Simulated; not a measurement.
Values are calculated unless marked as measured or tabulated.
Og, 118 electrons, occupied as [Rn] 5f14 6d9 7s2 7p6 7d1 (a chosen configuration; the ground configuration is not known).

Level of theory: scalar-relativistic Kohn-Sham, LDA (Slater exchange, Perdew-Wang correlation), spin-unpolarised, spherical densities, finite nucleus; Fermi nuclear charge, rms radius 6.14 fm (estimated from 0.836 A^(1/3) + 0.57 fm) (a radial shooting solver on a logarithmic mesh with Libxc functionals).

Energy parts (eV):
part                       energy
total                 -1472944.38
kinetic                2054264.10
electron-nucleus      -4018610.01
Hartree                 511271.10
exchange-correlation    -19869.57

Orbitals (lengths in bohr, moments of r in powers of bohr; <r^-3> diverges for s and p1/2; r(max) is where P^2 peaks):
\begin{tabular}{lrrrrrr}
orbital & occ. & eigenvalue (eV) & <r^4> & <1/r> & r(max) & <r^-3> \\ \hline
1s & 2 & -222537.8 & 4.372e-08 & 217.0 & 0.004494 & - \\
2s & 2 & -46600.84 & 5.104e-06 & 51.14 & 0.03070 & - \\
2p & 6 & -33541.76 & 7.052e-06 & 33.78 & 0.02961 & 150800 \\
3s & 2 & -12672.91 & 0.0001848 & 17.88 & 0.09004 & - \\
3p & 6 & -9216.069 & 0.0003035 & 13.26 & 0.1007 & 40660 \\
3d & 10 & -7350.509 & 0.0002504 & 11.78 & 0.08394 & 3267 \\
4s & 2 & -3739.165 & 0.003425 & 7.767 & 0.2001 & - \\
4p & 6 & -2623.441 & 0.006033 & 6.064 & 0.2292 & 12080 \\
4d & 10 & -1916.138 & 0.007380 & 5.387 & 0.2325 & 922.2 \\
4f & 14 & -1289.378 & 0.006475 & 5.007 & 0.1948 & 216.4 \\
5s & 2 & -1042.361 & 0.04728 & 3.706 & 0.3960 & - \\
5p & 6 & -664.3796 & 0.09180 & 2.942 & 0.4618 & 3616 \\
5d & 10 & -400.8582 & 0.1516 & 2.521 & 0.5063 & 248.5 \\
6s & 2 & -231.2864 & 0.7018 & 1.744 & 0.7664 & - \\
5f & 14 & -164.2476 & 0.2923 & 2.115 & 0.5455 & 45.82 \\
6p & 6 & -120.8735 & 1.716 & 1.339 & 0.9331 & 850.0 \\
6d & 9 & -43.9858 & 5.145 & 1.016 & 1.140 & 43.08 \\
7s & 2 & -34.1628 & 16.57 & 0.7468 & 1.594 & - \\
7p & 6 & -11.5438 & 76.78 & 0.5060 & 2.169 & 114.4 \\
7d & 1 & -0.6918 & 7196 & 0.1917 & 4.504 & 0.9371 \\
\end{tabular}

The highest occupied level is 7d at -0.692 eV. The electron density at the nucleus is 7.147e+07 e/bohr^3 (large components only). The density falls to 0.001 e/bohr^3 at r = 4.83 bohr. Summed over all electrons, <r^2> = 146.0 bohr^2, which gives a Langevin (diamagnetic) susceptibility term of -116 x 10^-6 cm^3/mol.

Cost: the run behind this took 0.17 s of wall time on one thread (processor not recorded).
